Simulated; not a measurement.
Calculated with an electronic-structure code (gas phase, PBE0-D4/def2-TZVP geometries, no zero-point term in ΔE). CCSD(T)/CBS is the MP2 limit (def2-TZVPP, def2-QZVPP) plus CCSD(T) − MP2 in def2-TZVPP, frozen cores. This one scheme is used for every species. Functionals use def2-TZVPP. B3LYP here is the variant with VWN-RPA as its local correlation; programs differ in this. Each species was taken in one conformer, which may not be the lowest.

`F[SiH](Cl)[SiH2]Cl` + `CN[SiH2]Cl` → `CN([SiH2]Cl)[SiH2]Cl` + `F[SiH2]Cl`  (cleavage of the Si–Si bond)

`F[SiH](Cl)[SiH2]Cl`:

Cartesian coordinates in Å:
```
F 0.045 1.616 -1.573
Si 0.329 0.119 -1.104
Cl 2.348 -0.210 -1.190
Si -0.337 -0.155 1.124
Cl -2.377 0.086 1.236
H -0.328 -0.787 -2.073
H 0.004 -1.522 1.587
H 0.316 0.854 1.993
```

`CN[SiH2]Cl`:

Z-matrix (Å, degrees):
```
C
N 1 1.450
H 1 1.096 2 113.1
H 1 1.093 2 110.8 3 -122.0
H 1 1.093 2 109.4 3 119.9
Si 2 1.697 1 123.8 3 -88.7
H 2 1.008 1 113.6 3 65.8
Cl 6 2.075 2 114.8 1 68.9
H 6 1.479 2 108.8 1 -48.4
H 6 1.479 2 108.1 1 -172.4
```

`CN([SiH2]Cl)[SiH2]Cl`:

Z-matrix (Å, degrees):
```
C
N 1 1.467
H 1 1.093 2 110.5
H 1 1.094 2 111.7 3 -120.2
H 1 1.093 2 110.7 3 118.6
Si 2 1.713 1 118.1 3 23.8
Si 2 1.716 1 117.6 3 -160.8
Cl 6 2.063 2 112.0 1 72.3
H 6 1.477 2 108.9 1 -168.8
H 6 1.480 2 109.6 1 -44.4
Cl 7 2.060 2 110.6 1 68.6
H 7 1.477 2 108.6 1 -172.3
H 7 1.480 2 111.0 1 -47.9
```

`F[SiH2]Cl`:

```xyz
5

F    -0.265    0.401   -1.519
Si   -0.070    0.094    0.029
Cl    1.136   -1.533    0.230
H    -1.391   -0.218    0.608
H     0.590    1.257    0.652
```

Is it downhill or uphill in electronic energy at CCSD(T)/CBS, and by how much? (Estimate.)

Computed: Downhill: ΔE = -80.2 kJ/mol.

What do these levels give: r2SCAN, PBE0, B3LYP, CCSD/def2-TZVPP, SCS-MP2/def2-QZVPP, CCSD/CBS(def2)? (An estimate is asked.)

Computed: r2SCAN -69.3, PBE0 -59.1, B3LYP -65.5, CCSD/def2-TZVPP -82.3, SCS-MP2/def2-QZVPP -89.1, CCSD/CBS(def2) -79.6 kJ/mol.

Largest T1 diagnostic among the species: 0.011.

The D4 term adds −7.5 kJ/mol with B3LYP and −4.3 kJ/mol with PBE0; it sums over pairs of atoms, weighted by their polarisabilities, and B3LYP, whose exchange is more repulsive, gets the larger term. From PBE to PBE0 (25 % exact exchange), in def2-TZVPP and without D4, ΔE moves by −7.8 kJ/mol.

Wall times of runs on species here (5 to 13 atoms): PBE0-D4/def2-TZVPP single point (4 runs), 2.5 to 3.6 s each on 2 to 4 threads, plus one NVIDIA H100 GPU for one of the runs; CCSD(T)/def2-QZVPP single point, 14 s on one NVIDIA H100 GPU, with 2 threads; PBE0-D4/def2-TZVP relaxation (4 runs), 12 to 63 s each on 2 to 4 threads, plus one NVIDIA H100 GPU for one of the runs; PBE0-D4/def2-TZVP vibrational analysis (2 runs), 21 s to 2.5 min each on 2 threads. They ran on AMD EPYC 7R13 or Intel Xeon Platinum 8375C (where recorded). Some hosts and some GPUs were shared with other jobs. The program was a development build.
